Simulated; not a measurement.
Reactions of H$_{9}$N$_{3}$OSi$_{2}$ (`N[SiH2]N[SiH](N)O`).

Isolated molecules relaxed with PBE0-D4/def2-TZVP; ΔE leaves out vibrations. CCSD(T)/CBS is the MP2 limit (def2-TZVPP, def2-QZVPP) plus CCSD(T) − MP2 in def2-TZVPP, frozen cores. This one scheme is used for every species. Functionals use def2-TZVPP. B3LYP here is the variant with VWN-RPA as its local correlation; programs differ in this. Each species was taken in one conformer, which may not be the lowest.

| reaction | CCSD(T)/CBS(def2) (eV) |
| --- | --- |
| `N[SiH2]N[SiH](N)O` + NH₃ → `N[SiH](N)O` + `N[SiH2]N` | 0.21 |
| `N[SiH2]N[SiH](N)O` + `N[Si](O)(F)F` → `N[SiH2]O[Si](N)(F)F` + `N[SiH](N)O` | -0.49 |
| `N[SiH2]N[SiH](N)O` + `SS` → `N[SiH2]SS` + `N[SiH](N)O` | 0.09 |
| `N[SiH2]N[SiH](N)O` + `[SiH3]S` → `N[SiH2]S[SiH3]` + `N[SiH](N)O` | 0.08 |
| `N[SiH2]N[SiH](N)O` + `C=CS` → `C=CS[SiH2]N` + `N[SiH](N)O` | 0.13 |
| `N[SiH2]N[SiH](N)O` + H₂ → `N[SiH3]` + `N[SiH](N)O` | 0.68 |
| `N[SiH2]N[SiH](N)O` + `N[SiH](N)F` → `N[Si@H](O)N[Si@@H](N)F` + `N[SiH2]N` | ? |
| `N[SiH2]N[SiH](N)O` + `N[SiH](O)Cl` → `N[Si@H](Cl)O[Si@@H](N)O` + `N[SiH2]N` | -0.47 |
| `N[SiH2]N[SiH](N)O` + `N[SiH2]S` → `N[SiH2]S[SiH](N)O` + `N[SiH2]N` | ? |
| `N[SiH2]N[SiH](N)O` + `N[SiH](N)Cl` → `N[SiH2]N[SiH](N)Cl` + `N[SiH](N)O` | ? |

(1) Fill in the missing values. (Estimate.)

Largest T1 diagnostic: 0.012, for `C=CS`.

## Answers

(1) Computed: `N[SiH2]N[SiH](N)O` + `N[SiH](N)F` → `N[Si@H](O)N[Si@@H](N)F` + `N[SiH2]N`: +0.05 eV; `N[SiH2]N[SiH](N)O` + `N[SiH2]S` → `N[SiH2]S[SiH](N)O` + `N[SiH2]N`: -0.01 eV; `N[SiH2]N[SiH](N)O` + `N[SiH](N)Cl` → `N[SiH2]N[SiH](N)Cl` + `N[SiH](N)O`: +0.06 eV.

Wall-clock times of runs on species here (2 to 15 atoms): PBE0-D4/def2-TZVPP single point (22 runs), 0.05 to 15 s each on 2 to 4 threads, plus one NVIDIA H100 GPU for 6 of the runs; PBE0-D4/def2-TZVP vibrational analysis (14 runs), 0.15 s to 2.7 min each on 2 to 4 threads. They ran on various AMD EPYC, Arm Neoverse and Intel Xeon processors (where recorded). Some hosts and some GPUs were shared, and the program was a development build.
